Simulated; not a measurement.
A geometry relaxed with PBE0-D3(BJ)/def2-TZVP run with an electronic-structure code, charge 0, multiplicity 3:

```xyz
5

B     -0.5471    -0.0349     0.0048
C      0.9275    -0.2896    -0.0047
H     -1.3257    -0.9432     0.0206
H     -0.9600     1.0936    -0.0035
H      1.9053     0.1740    -0.0173
```

Write the SMILES and the bond lengths and angles.

`B[CH]`
Bond lengths (Å): B1–C2 1.496, B1–H3 1.196, B1–H4 1.202, C2–H5 1.082. Angles (°): C2–B1–H3 120.8, C2–B1–H4 119.9, H3–B1–H4 119.3, B1–C2–H5 144.8.
